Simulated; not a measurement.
WCp(C6H6) (C11H11W). The state is a doublet with charge 0. Geometry PBE-D4/def2-SVP; atoms count from 1.

```xyz
23

W     0.0070    0.0114   -0.0208
C    -0.6005    1.0151   -2.0221
C     0.5545    0.1922   -2.2674
C     1.6493    0.7221   -1.4981
C     1.1706    1.8715   -0.7766
C    -0.2195    2.0530   -1.1009
H    -1.5909    0.8871   -2.4757
H     0.5984   -0.6727   -2.9405
H     2.6742    0.3317   -1.4818
H     1.7668    2.5104   -0.1136
H    -0.8691    2.8547   -0.7289
C    -1.4183   -0.0208    1.7075
C    -1.7791   -1.0728    0.7891
C    -0.7946   -2.0442    0.3834
C     0.5505   -1.9649    0.8951
C     0.9105   -0.9149    1.8138
C    -0.0727    0.0566    2.2201
H    -2.1578    0.7418    1.9885
H    -2.7938   -1.1101    0.3690
H    -1.0571   -2.8205   -0.3489
H     1.3117   -2.6791    0.5515
H     1.9470   -0.8292    2.1693
H     0.2129    0.8815    2.8878
```

In the def2 sets W takes a core potential; there is no spin–orbit coupling.

Q: Estimate the Mulliken populations from the PBE0/def2-TZVP orbitals of the program.

A: 
```json
{"atom": "W1", "charge (e)": "0.51", "spin (α − β)": "1.21", "d electrons": "4.23"}
{"atom": "C2", "charge (e)": "-0.17", "spin (α − β)": "-0.01", "d electrons": "–"}
{"atom": "C3", "charge (e)": "-0.17", "spin (α − β)": "-0.01", "d electrons": "–"}
{"atom": "C4", "charge (e)": "-0.17", "spin (α − β)": "-0.01", "d electrons": "–"}
{"atom": "C5", "charge (e)": "-0.17", "spin (α − β)": "-0.01", "d electrons": "–"}
{"atom": "C6", "charge (e)": "-0.17", "spin (α − β)": "-0.01", "d electrons": "–"}
{"atom": "H7", "charge (e)": "0.13", "spin (α − β)": "0.00", "d electrons": "–"}
{"atom": "H8", "charge (e)": "0.13", "spin (α − β)": "0.00", "d electrons": "–"}
{"atom": "H9", "charge (e)": "0.13", "spin (α − β)": "0.00", "d electrons": "–"}
{"atom": "H10", "charge (e)": "0.13", "spin (α − β)": "0.00", "d electrons": "–"}
{"atom": "H11", "charge (e)": "0.13", "spin (α − β)": "0.00", "d electrons": "–"}
{"atom": "C12", "charge (e)": "-0.17", "spin (α − β)": "-0.04", "d electrons": "–"}
{"atom": "C13", "charge (e)": "-0.17", "spin (α − β)": "-0.04", "d electrons": "–"}
{"atom": "C14", "charge (e)": "-0.17", "spin (α − β)": "-0.04", "d electrons": "–"}
{"atom": "C15", "charge (e)": "-0.16", "spin (α − β)": "-0.04", "d electrons": "–"}
{"atom": "C16", "charge (e)": "-0.16", "spin (α − β)": "-0.04", "d electrons": "–"}
{"atom": "C17", "charge (e)": "-0.17", "spin (α − β)": "-0.04", "d electrons": "–"}
{"atom": "H18", "charge (e)": "0.11", "spin (α − β)": "0.01", "d electrons": "–"}
{"atom": "H19", "charge (e)": "0.11", "spin (α − β)": "0.01", "d electrons": "–"}
{"atom": "H20", "charge (e)": "0.11", "spin (α − β)": "0.01", "d electrons": "–"}
{"atom": "H21", "charge (e)": "0.12", "spin (α − β)": "0.01", "d electrons": "–"}
{"atom": "H22", "charge (e)": "0.12", "spin (α − β)": "0.01", "d electrons": "–"}
{"atom": "H23", "charge (e)": "0.11", "spin (α − β)": "0.01", "d electrons": "–"}
```
Mulliken values depend strongly on the basis.

Q: Where does the spin sit?

A: Summed by element: W 1.21, C -0.29, H 0.08, of 1 unpaired in all. Largest on single atoms: W1 1.21, C16 -0.04, C15 -0.04.

Q: And the Mayer bond orders between heavy atoms (over 0.3)?

A: W1–C2 0.44 (2.32 Å); W1–C3 0.44 (2.32 Å); W1–C4 0.44 (2.32 Å); W1–C5 0.44 (2.32 Å); W1–C6 0.44 (2.32 Å); W1–C12 0.59 (2.24 Å); W1–C13 0.59 (2.24 Å); W1–C14 0.59 (2.24 Å); W1–C15 0.58 (2.24 Å); W1–C16 0.58 (2.25 Å); W1–C17 0.58 (2.24 Å); C2–C3 1.22 (1.44 Å); C2–C6 1.22 (1.44 Å); C3–C4 1.22 (1.44 Å); C4–C5 1.22 (1.44 Å); C5–C6 1.22 (1.44 Å); C12–C13 1.13 (1.44 Å); C12–C17 1.14 (1.44 Å); C13–C14 1.14 (1.44 Å); C14–C15 1.15 (1.44 Å); C15–C16 1.15 (1.44 Å); C16–C17 1.15 (1.44 Å).
